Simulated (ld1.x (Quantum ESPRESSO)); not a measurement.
# Es (Z = 99), TM: configuration errors across variants

einsteinium (Es), norm-conserving Troullier–Martins (Kleinman–Bylander form), made with ld1.x (Quantum ESPRESSO) 7.5 (PBE, fully relativistic). Core [Xe] 4f14 5d10, reference 5f11 6s2 6p6 6d0 7s0 7p0 (charge +2). Waves: 6p (bound): rc 2.60 bohr; 6d (bound, empty): rc 0.85 bohr; 5f (bound): rc 1.55 bohr; 6s (bound): rc 1.55 bohr. Local part: the s channel. Core correction: none.

Open shells are filled in proportion to 2j + 1 (rel_dist='average').

All-electron excitation energies from the reference (eV): (1) 5f11 6s2 6p6 6d0 7s2 7p0 -19.182; (2) 5f11 6s2 6p6 6d0 7s1 7p0 -12.495; (3) 5f10 6s2 6p6 6d0 7s0 7p0 26.022; (4) 5f11 6s2 6p5 6d0 7s2 7p0 11.929; (5) 5f9 6s2 6p6 6d0 7s0 7p0 67.591; (6) 5f12 6s2 6p6 6d0 7s0 7p0 -12.315.

For the base: The 6d radius (0.85 bohr) lies inside the outermost node of the all-electron wave (0.93 bohr), which a nodeless pseudo-wave cannot match soundly.

Tests that are not counted but printed errors over 1 eV. “base”: 5f11 6s2 6p6 6d1 7s0 7p0 (solver errors, printed error -3.5 eV). “all radii scaled by about 0.78 (s 1.20, p 2.02, d 0.66, f 1.20 bohr)”: 5f11 6s2 6p6 6d1 7s0 7p0 (solver errors, printed error -3.5 eV). “all radii scaled by about 0.90 (s 1.40, p 2.34, d 0.76, f 1.40 bohr)”: 5f11 6s2 6p6 6d1 7s0 7p0 (solver errors, printed error -3.5 eV).

Errors AE − PS in meV (a dash: test not solved or not reliable):

```csv
change,(1),(2),(3),(4),(5),(6),bound ghosts
base,+262,+177,+41,+439,+206,+21,not determined
"all radii scaled by about 0.78 (s 1.20, p 2.02, d 0.66, f 1.20 bohr)",+127,+86,-11,+216,-57,-5.5,not determined
"all radii scaled by about 0.90 (s 1.40, p 2.34, d 0.76, f 1.40 bohr)",+124,+84,+15,+206,+76,+7.6,not determined
"all radii scaled by about 1.11 (s 1.72, p 2.86, d 0.94, f 1.72 bohr)",+629,+424,+72,+1066,+354,+36,not determined
"all radii scaled by about 1.37 (s 2.12, p 3.58, d 1.16, f 2.12 bohr)",+3379,+2234,+214,+5429,+1068,+104,not determined
```

Q: Give the same row for: all radii scaled by about 1.24 (s 1.92, p 3.22, d 1.06, f 1.92 bohr).

A: +1721, +1154, +94, +2879, +458, +49; bound ghosts: not determined.

Timing: 6 timed runs behind this took 3.1 to 4.5 s of wall time each (median 3.2 s), on one thread (processor not recorded).
